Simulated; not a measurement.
Geometry optimisation of TaCp2(SMe)2 (C12H16S2Ta).

```yaml
crystal:
  periodic: [false, false, false]
  atoms:
    - {symbol: C, position_ang: [-0.581080, -0.726660, 2.325510]}
    - {symbol: C, position_ang: [-1.828570, -0.417540, 1.757160]}
    - {symbol: C, position_ang: [-1.910500, 0.991730, 1.628300]}
    - {symbol: C, position_ang: [-0.702030, 1.548750, 2.085850]}
    - {symbol: C, position_ang: [0.121440, 0.478560, 2.517420]}
    - {symbol: C, position_ang: [-1.115230, -0.723290, -1.653390]}
    - {symbol: C, position_ang: [0.082320, -0.112190, -2.098930]}
    - {symbol: C, position_ang: [-0.054200, 1.280380, -1.960320]}
    - {symbol: C, position_ang: [-1.328730, 1.547210, -1.423060]}
    - {symbol: C, position_ang: [-1.991570, 0.309590, -1.253370]}
    - {symbol: C, position_ang: [3.100050, 1.152470, -0.752340]}
    - {symbol: C, position_ang: [0.729430, -3.049650, -0.181930]}
    - {symbol: S, position_ang: [1.833440, 1.645330, 0.440400]}
    - {symbol: S, position_ang: [1.516950, -1.467010, 0.233850]}
    - {symbol: Ta, position_ang: [-0.167040, 0.285350, 0.203920]}
    - {symbol: H, position_ang: [-0.234830, -1.712020, 2.605650]}
    - {symbol: H, position_ang: [-2.618870, -1.121430, 1.528950]}
    - {symbol: H, position_ang: [-2.776100, 1.545760, 1.288520]}
    - {symbol: H, position_ang: [-0.482460, 2.603370, 2.188790]}
    - {symbol: H, position_ang: [1.093850, 0.576240, 2.980260]}
    - {symbol: H, position_ang: [-1.370450, -1.770420, -1.741770]}
    - {symbol: H, position_ang: [0.928750, -0.625180, -2.534440]}
    - {symbol: H, position_ang: [0.664880, 2.027670, -2.266170]}
    - {symbol: H, position_ang: [-1.754730, 2.526900, -1.249070]}
    - {symbol: H, position_ang: [-3.018750, 0.180150, -0.937750]}
    - {symbol: H, position_ang: [3.219430, 0.067250, -0.760510]}
    - {symbol: H, position_ang: [4.034690, 1.613220, -0.436770]}
    - {symbol: H, position_ang: [2.859640, 1.494150, -1.758530]}
    - {symbol: H, position_ang: [1.355400, -3.841110, 0.228530]}
    - {symbol: H, position_ang: [0.660660, -3.181390, -1.261790]}
    - {symbol: H, position_ang: [-0.265770, -3.126220, 0.257020]}
basis:
  gaussian: {orbitals: def2-SVP}
magnetization: {spin_polarized: true, initial_magnetization: 1}
hamiltonian: {xc: pbe, dispersion: d4}
scf: {lower_state_search: "off"}
output: {orbitals: {seedname: orbitals}}
relax: {f_tol: 0.03, max_steps: 70}
```

```sh
$ dft run in.yaml --threads 2 --pin off --events-out ev --progress --plain --max-ram 22528MiB --backend cuda --devices 0, --max-vram 18GiB
```

Output, abridged:

```
Functional definition: PBE
mean field -35888.27329657 eV, -1318.8697177034 hartree, gradient 6.8e-6 eV, S^2 0.752587; 0 other end points of the search recorded, 0 dependent functions left out
relax step   1: F+E_penalty+E_count = -35889.56793252 eV  Δ(F+E_penalty+E_count) = +0.000e0 eV  max|allowed force component| = 9.413e-1 eV/Å  Δτ_max = 0.0000 Å  (26 SCF iters, accepted)
mean field -35888.73651764 eV, -1318.8867407641 hartree, gradient 1.7e-6 eV, S^2 0.753516; 0 other end points of the search recorded, 0 dependent functions left out
relax step   2: F+E_penalty+E_count = -35889.96812344 eV  Δ(F+E_penalty+E_count) = -4.002e-1 eV  max|allowed force component| = 5.640e-1 eV/Å  Δτ_max = 0.1926 Å  (32 SCF iters, accepted)
mean field -35888.76473690 eV, -1318.8877778027 hartree, gradient 1.7e-6 eV, S^2 0.753305; 0 other end points of the search recorded, 0 dependent functions left out
relax step   3: F+E_penalty+E_count = -35890.01643376 eV  Δ(F+E_penalty+E_count) = -4.831e-2 eV  max|allowed force component| = 2.448e-1 eV/Å  Δτ_max = 0.1209 Å  (27 SCF iters, accepted)
mean field -35888.77814329 eV, -1318.8882704785 hartree, gradient 1.5e-6 eV, S^2 0.753215; 0 other end points of the search recorded, 0 dependent functions left out
relax step   4: F+E_penalty+E_count = -35890.02772396 eV  Δ(F+E_penalty+E_count) = -1.129e-2 eV  max|allowed force component| = 9.612e-2 eV/Å  Δτ_max = 0.0763 Å  (27 SCF iters, accepted)
mean field -35888.78029148 eV, -1318.8883494230 hartree, gradient 1.5e-6 eV, S^2 0.753222; 0 other end points of the search recorded, 0 dependent functions left out
relax step   5: F+E_penalty+E_count = -35890.02888109 eV  Δ(F+E_penalty+E_count) = -1.157e-3 eV  max|allowed force component| = 7.792e-2 eV/Å  Δτ_max = 0.0663 Å  (26 SCF iters, accepted)
mean field -35888.78319544 eV, -1318.8884561414 hartree, gradient 2.7e-6 eV, S^2 0.753235; 0 other end points of the search recorded, 0 dependent functions left out
relax step   6: F+E_penalty+E_count = -35890.03212445 eV  Δ(F+E_penalty+E_count) = -3.243e-3 eV  max|allowed force component| = 4.397e-2 eV/Å  Δτ_max = 0.0268 Å  (23 SCF iters, accepted)
mean field -35888.78447457 eV, -1318.8885031486 hartree, gradient 1.5e-6 eV, S^2 0.753255; 0 other end points of the search recorded, 0 dependent functions left out
relax step   7: F+E_penalty+E_count = -35890.03318871 eV  Δ(F+E_penalty+E_count) = -1.064e-3 eV  max|allowed force component| = 3.248e-2 eV/Å  Δτ_max = 0.0295 Å  (24 SCF iters, accepted)
mean field -35888.78504025 eV, -1318.8885239371 hartree, gradient 1.6e-6 eV, S^2 0.753265; 0 other end points of the search recorded, 0 dependent functions left out
relax step   8: F+E_penalty+E_count = -35890.03390459 eV  Δ(F+E_penalty+E_count) = -7.159e-4 eV  max|allowed force component| = 1.904e-2 eV/Å  Δτ_max = 0.0437 Å  (23 SCF iters, accepted)
Total energy: -35890.03396902 eV, -1318.9344212226 hartree
Atom 0 at    -0.586480    -0.750066     2.423394 Å, force    -0.009153    -0.005566    -0.003079 eV/Å
Atom 1 at    -1.841144    -0.492644     1.802199 Å, force     0.011292     0.007273     0.008777 eV/Å
Atom 2 at    -1.972101     0.929992     1.654308 Å, force     0.000633    -0.002399    -0.003466 eV/Å
Atom 3 at    -0.787767     1.547126     2.160060 Å, force    -0.000346     0.000050    -0.007578 eV/Å
Atom 4 at     0.068896     0.495640     2.639762 Å, force     0.007980     0.000550    -0.001622 eV/Å
Atom 5 at    -1.205653    -0.708097    -1.687847 Å, force     0.004354     0.000319    -0.009844 eV/Å
Atom 6 at     0.033398    -0.189392    -2.195538 Å, force    -0.018355    -0.001848     0.011898 eV/Å
Atom 7 at     0.004719     1.225435    -2.078865 Å, force     0.002222     0.008432     0.006941 eV/Å
Atom 8 at    -1.243134     1.610813    -1.500069 Å, force    -0.005413    -0.019036     0.007795 eV/Å
Atom 9 at    -2.001621     0.413087    -1.280584 Å, force     0.018279     0.009107    -0.002159 eV/Å
Atom 10 at     3.149193     1.258006    -0.757280 Å, force    -0.017143     0.006162     0.006267 eV/Å
Atom 11 at     0.708206    -3.097375    -0.179769 Å, force    -0.003174    -0.002227    -0.006919 eV/Å
Atom 12 at     1.850630     1.743572     0.438239 Å, force     0.007377    -0.011312    -0.009994 eV/Å
Atom 13 at     1.550913    -1.525633     0.245243 Å, force     0.007978    -0.018383     0.000143 eV/Å
Atom 14 at    -0.132882     0.282994     0.217951 Å, force     0.001795     0.018206    -0.005565 eV/Å
Atom 15 at    -0.168272    -1.735990     2.652109 Å, force    -0.002351     0.002953    -0.001134 eV/Å
Atom 16 at    -2.577148    -1.247224     1.498161 Å, force    -0.000716     0.002053    -0.000258 eV/Å
Atom 17 at    -2.834879     1.458572     1.234180 Å, force    -0.004088    -0.003404    -0.002039 eV/Å
Atom 18 at    -0.582094     2.622682     2.211830 Å, force    -0.004910    -0.001833     0.001812 eV/Å
Atom 19 at     1.071050     0.625684     3.061048 Å, force    -0.002718     0.000157    -0.003332 eV/Å
Atom 20 at    -1.514585    -1.759618    -1.680760 Å, force     0.002467     0.012718     0.005283 eV/Å
Atom 21 at     0.876471    -0.784114    -2.563451 Å, force    -0.007472     0.003846    -0.001278 eV/Å
Atom 22 at     0.814541     1.910986    -2.351480 Å, force    -0.006916    -0.010869     0.004848 eV/Å
Atom 23 at    -1.559923     2.637511    -1.280347 Å, force     0.000786    -0.013338    -0.004303 eV/Å
Atom 24 at    -3.025815     0.357445    -0.895398 Å, force     0.004547     0.007168    -0.003884 eV/Å
Atom 25 at     3.329906     0.165621    -0.695677 Å, force     0.004024     0.007441     0.000778 eV/Å
Atom 26 at     4.071138     1.811711    -0.493535 Å, force     0.000922    -0.003409    -0.000398 eV/Å
Atom 27 at     2.869078     1.514551    -1.800259 Å, force     0.002833     0.001372     0.004781 eV/Å
Atom 28 at     1.423467    -3.926549    -0.007470 Å, force    -0.006370     0.005002    -0.000654 eV/Å
Atom 29 at     0.398060    -3.126602    -1.245473 Å, force     0.002795     0.000497     0.014544 eV/Å
Atom 30 at    -0.186148    -3.268153     0.455308 Å, force     0.008841     0.000317    -0.006361 eV/Å
Dipole moment:    -0.720496    -0.093813    -0.202183 e Å
Checks for a lower state left out: stability, starts, cluster_reference, orbital_swaps, neighbouring_geometries, increment
```

Run time 36 s (2 threads of AMD EPYC 7R13 on a shared host and a share (18 GiB) of an NVIDIA H100 80GB HBM3), peak host memory 1 GiB.

In the def2 sets Ta takes a core potential; there is no spin–orbit coupling. Another isomer (doublet) lies 0.68 eV lower at PBE0-D4/def2-TZVP; other spin states weren't run for this one.
